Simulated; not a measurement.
A set of 12 reactions (group exchange), with CCSD(T)/CBS values in kJ/mol:

| reaction | ΔE |
| --- | --- |
| `O=C[SiH2][SiH3]` + `C=C([SiH3])CC` → `C=C([SiH3])[SiH2][SiH3]` + `CCC=O` | -49.1 |
| `CC[Se]C` + `C=C` → `C=C[Se]CC` + CH₄ | -21.3 |
| `S[SiH2]Cl` + `BN(C)[SiH2][SiH3]` → `BN([SiH2][SiH3])[SiH2]Cl` + CH₃SH | -12.2 |
| `B[Se][SiH2]Cl` + `C[SiH3]` → `B[Se][SiH2]C` + `[SiH3]Cl` | -3.6 |
| `[NH2][AlH][GaH2]` + `C=C=N` → `N=C=[CH][GaH2]` + `[NH2][AlH2]` | -21.6 |
| `C#CC[SiH2]F` + `[CH3][SnH2][F]` → `F[SiH2][CH2][SnH2][F]` + `C#CC` | -13.2 |
| `[NH]=[Nb]([NH2])([F])[Cl]` + `FCCl` → `[NH]=[Nb]([F])([Cl])[Cl]` + `NCF` | -85.8 |
| `BBC` + `C[SiH3]` → `BBC[SiH3]` + CH₄ | -20.3 |
| `C[SiH2][Se]C` + `OBO` → `C[Se]B(O)O` + `C[SiH3]` | 12.7 |
| `BB(C)OC` + `CCl` → `BB(C)CCl` + CH₃OH | 122.8 |
| `[BH2][AlH][CH2]OC` + `BO` → `[BH2][AlH][BH]O` + `COC` | 11.4 |
| `[CH3][GeH2][SeH]` + `N=C[SiH3]` → `N=C([SiH3])[SeH]` + `[CH3][GeH3]` | 76.7 |

Computed with an electronic-structure code on PBE0-D4/def2-TZVP structures; ΔE is electronic, products minus reactants. CCSD(T)/CBS is the MP2 limit (def2-TZVPP, def2-QZVPP) plus CCSD(T) − MP2 in def2-TZVPP, frozen cores. This one scheme is used for every species. Functionals use def2-TZVPP. B3LYP here is the variant with VWN-RPA as its local correlation; programs differ in this. def2 core potentials past Kr. For Ga, Ge, Nb, Se, Sn outer-core shells are correlated without core-valence functions, which leaves a few kJ/mol of doubt a bond. Scalar relativity is left out up to krypton. Each species was taken in one conformer, which may not be the lowest.

Problem. Give the mean, mean absolute and largest difference (level minus CCSD(T)/CBS, kJ/mol) for: PBE-D4, PBE0-D4, B3LYP-D4, ωB97X-V, ωB97M-V, PBE, PBE0, B3LYP, HF/def2-TZVPP, MP2/def2-TZVPP, CCSD/def2-TZVPP, HF/def2-QZVPP, MP2/def2-QZVPP, SCS-MP2/def2-QZVPP. (Best estimate.)

Solution. The program gave:
```tsv
level	mean	mean absolute	largest
PBE-D4	1.3	6.3	14.8
PBE0-D4	0.6	3.6	7.7
B3LYP-D4	0.5	2.5	-5.2
ωB97X-V	0.3	1.5	3.1
ωB97M-V	0.9	1.4	7.0
PBE	2.4	6.2	15.8
PBE0	1.6	3.5	11.4
B3LYP	2.3	4.1	6.8
HF/def2-TZVPP	0.3	10.7	-35.6
MP2/def2-TZVPP	-2.7	4.3	-14.3
CCSD/def2-TZVPP	0.0	2.8	-8.3
HF/def2-QZVPP	0.2	10.7	-35.5
MP2/def2-QZVPP	-2.4	3.9	-14.3
SCS-MP2/def2-QZVPP	-1.4	2.4	-9.2
```

The largest T1 diagnostic in the set is 0.020, for `[NH]=[Nb]([NH2])([F])[Cl]` (customary mark 0.02).

CCSD(T)/CBS is a level of theory with its own doubt, and the functionals carry their triple-zeta basis error, so these figures describe this set and don't rank the functionals.

Wall-clock times of runs on species here (5 to 15 atoms): PBE0-D4/def2-TZVPP single point (45 runs), 0.25 to 6.5 s each on 2 to 4 threads, plus one NVIDIA H100 GPU for 3 of the runs; B97M-V/def2-TZVPP single point (35 runs), 0.9 to 16 s each on 2 to 4 threads; PBE0-D4/def2-TZVP relaxation (44 runs), 0.85 to 86 s each on 2 to 4 threads, plus one NVIDIA H100 GPU for 5 of the runs; PBE0-D4/def2-TZVP vibrational analysis (35 runs), 1.7 s to 4.5 min each on 2 to 4 threads. They ran on various AMD EPYC, Arm Neoverse and Intel Xeon processors (where recorded). Some hosts and some GPUs were shared, so the times are rough. The program was a development build.
